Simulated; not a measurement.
Reactions of CH$_{3}$F$_{3}$OSi, SMILES `FC(F)(F)O[SiH3]`.

Gas-phase electronic energies from the program, PBE0-D4/def2-TZVP geometries. CCSD(T)/CBS is the MP2 limit (def2-TZVPP, def2-QZVPP) plus CCSD(T) − MP2 in def2-TZVPP, frozen cores. This one scheme is used for every species. Double bonds are as drawn, so ΔE can hold a change between cis and trans. DFT in def2-TZVPP. Elements past krypton have def2 core potentials. For Ge, Te outer-core shells are correlated without core-valence functions, which leaves a few kJ/mol of doubt a bond. Scalar relativity is left out up to krypton. One conformer a species, not always the lowest.

```
                                                                                 reaction  HF/CBS(def2) (kJ/mol)  PBE-D4 (kJ/mol)  B2PLYP (kJ/mol)  CCSD(T)/CBS(def2) (kJ/mol)
                              `FC(F)(F)O[SiH3]` + `C=CCF` → `FC/C=C/[SiH3]` + `OC(F)(F)F`                     99               68               84                          82
                   `FC(F)(F)O[SiH3]` + `C[SiH2][TeH]` → `C[SiH2][Te][SiH3]` + `OC(F)(F)F`                     43                4               26                          18
`FC(F)(F)O[SiH3]` + `[Cl][Al]([Cl])[GeH3]` → `[SiH3][Al]([Cl])[Cl]` + `FC(F)(F)[O][GeH3]`                     75               63               72                          74
                                  `FC(F)(F)O[SiH3]` + `CNCS` → `CNCS[SiH3]` + `OC(F)(F)F`                     41               -2               21                          17
       `FC(F)(F)O[SiH3]` + `[NH2][Al]([OH])[F]` → `[NH2][Al]([F])[O][SiH3]` + `OC(F)(F)F`                    -39              -27              -30                         -28
                         `FC(F)(F)O[SiH3]` + `[OH][GeH3]` → `FC(F)(F)[O][GeH3]` + silanol                    -14              -15              -15                         -15
                                `FC(F)(F)O[SiH3]` + `N=CS` → `[SiH3]/N=C\S` + `OC(F)(F)F`                     60               33               46                          47
                                    `FC(F)(F)O[SiH3]` + `CBF` → `FBC[SiH3]` + `OC(F)(F)F`                     95               64               81                          77
                                  `FC(F)(F)O[SiH3]` + `C=CCS` → `C=CCSC(F)(F)F` + silanol                     54               13               25                          20
                            `FC(F)(F)O[SiH3]` + `CCB(O)O` → `OB(O)[SiH3]` + `CCOC(F)(F)F`                    197              165              186                         187
```

Largest T1 diagnostic: 0.015, for `[SiH3]/N=C\S`.

Wall times of runs on species here (6 to 14 atoms): PBE-D4/def2-TZVPP single point (24 runs), 0.4 to 5.5 s each on 2 to 4 threads, plus one NVIDIA H100 GPU for 2 of the runs; CCSD(T)/def2-QZVPP single point (4 runs), 7 to 29 s each on 2 to 4 threads, plus one NVIDIA H100 GPU for 3 of the runs; PBE0-D4/def2-TZVP relaxation (24 runs), 2.2 to 82 s each on 2 to 4 threads, plus one NVIDIA H100 GPU for 2 of the runs; PBE0-D4/def2-TZVP vibrational analysis (21 runs), 11 s to 4.5 min each on 2 to 4 threads, plus one NVIDIA H100 GPU for one of the runs. They ran on various AMD EPYC, Arm Neoverse and Intel Xeon processors (where recorded). Some hosts and some GPUs were shared, and the program was a development build.
